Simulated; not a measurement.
A set of 12 reactions (hydrogenolysis), with CCSD(T)/CBS values in kJ/mol:

```json
{"reaction": "`F[SiH2]OBS` + H₂ → `BO[SiH2]F` + H₂S", "ΔE": "60.2"}
{"reaction": "`F[SiH2][SiH2]S` + H₂ → `F[SiH2][SiH3]` + H₂S", "ΔE": "35.4"}
{"reaction": "`CBN[SiH2]C` + H₂ → `CBN[SiH3]` + CH₄", "ΔE": "-19.9"}
{"reaction": "`C=CCS(C)(=O)=O` + H₂ → `CS(C)(=O)=O` + `C=C`", "ΔE": "-44.5"}
{"reaction": "`O=C=N[SiH2]O` + H₂ → `O=C=N[SiH3]` + H₂O", "ΔE": "83.9"}
{"reaction": "`C[S][GeH]([F])[F]` + H₂ → `[F][GeH2][F]` + CH₃SH", "ΔE": "33.8"}
{"reaction": "`CB(Cl)Br` + H₂ → `ClBBr` + CH₄", "ΔE": "-13.3"}
{"reaction": "`[NH2][Al]([OH])[F]` + H₂ → `[NH2][AlH][OH]` + H–F", "ΔE": "161.1"}
{"reaction": "`BCC(O)[SiH3]` + H₂ → `BCCO` + SiH₄", "ΔE": "-40.7"}
{"reaction": "`[CH3][GeH2][CH2]N` + H₂ → `N[CH2][GeH3]` + CH₄", "ΔE": "-36.6"}
{"reaction": "`BCC(O)[SiH3]` + H₂ → `BCC[SiH3]` + H₂O", "ΔE": "-117.1"}
{"reaction": "`CCN[SiH2]Cl` + H₂ → `CCN[SiH3]` + HCl", "ΔE": "98.5"}
```

Program: an electronic-structure code. Geometries: PBE0-D4/def2-TZVP. ΔE: electronic, gas phase. CCSD(T)/CBS adds triple-zeta CCSD(T) − MP2 to the extrapolated MP2 energy (def2 sets, frozen cores). This one scheme is used for every species. DFT in def2-TZVPP. B3LYP here is the variant with VWN-RPA as its local correlation; programs differ in this. For Br, Ge outer-core shells are correlated without core-valence functions, which leaves a few kJ/mol of doubt a bond. Scalar relativity is left out up to krypton. One conformer a species, not always the lowest.

(1) Give the mean, mean absolute and largest difference (level minus CCSD(T)/CBS, kJ/mol) for: PBE-D4, r2SCAN-D4, PBE0-D4, PBE, r2SCAN, B3LYP, MP2/def2-TZVPP, SCS-MP2/def2-TZVPP, CCSD/def2-TZVPP, CCSD(T)/def2-TZVPP, HF/def2-QZVPP, SCS-MP2/def2-QZVPP, HF/CBS(def2), CCSD/CBS(def2). (An estimate is asked.)

The largest T1 diagnostic in the set is 0.016, for `O=C=N[SiH3]` (customary mark 0.02).

CCSD(T)/CBS is a level of theory with its own doubt, and the functionals carry their triple-zeta basis error, so these figures describe this set and don't rank the functionals.

Results:

(1) The program gave:
| level | mean | mean absolute | largest |
| --- | --- | --- | --- |
| PBE-D4 | 2.9 | 5.2 | 12.6 |
| r2SCAN-D4 | 4.1 | 4.7 | 11.2 |
| PBE0-D4 | -0.7 | 3.2 | -8.6 |
| PBE | -2.9 | 5.0 | -9.1 |
| r2SCAN | 2.5 | 3.8 | 9.6 |
| B3LYP | -9.2 | 9.9 | -15.7 |
| MP2/def2-TZVPP | 3.8 | 4.1 | 6.8 |
| SCS-MP2/def2-TZVPP | -1.7 | 2.9 | -4.7 |
| CCSD/def2-TZVPP | -6.5 | 6.5 | -10.8 |
| CCSD(T)/def2-TZVPP | -2.2 | 2.6 | -6.3 |
| HF/def2-QZVPP | -20.0 | 20.0 | -33.5 |
| SCS-MP2/def2-QZVPP | -0.5 | 1.9 | 4.4 |
| HF/CBS(def2) | -20.0 | 20.0 | -33.5 |
| CCSD/CBS(def2) | -4.3 | 4.3 | -6.3 |

Wall-clock times of runs on species here (2 to 15 atoms): PBE-D4/def2-TZVPP single point (32 runs), 0.1 to 9.5 s each on 2 to 4 threads, plus one NVIDIA H100 GPU for one of the runs; r2SCAN-D4/def2-TZVPP single point (32 runs), 0.2 to 14 s each on 2 to 4 threads, plus one NVIDIA H100 GPU for one of the runs; MP2/def2-QZVPP single point (21 runs), 6.5 to 54 s each on 2 to 4 threads, plus one NVIDIA H100 GPU for one of the runs; PBE0-D4/def2-TZVP vibrational analysis (28 runs), 0.15 s to 5 min each on 2 to 4 threads, plus one NVIDIA H100 GPU for one of the runs. They ran on various AMD EPYC, Arm Neoverse and Intel Xeon processors (where recorded). Some hosts and some GPUs were shared with other jobs. The program was a development build.
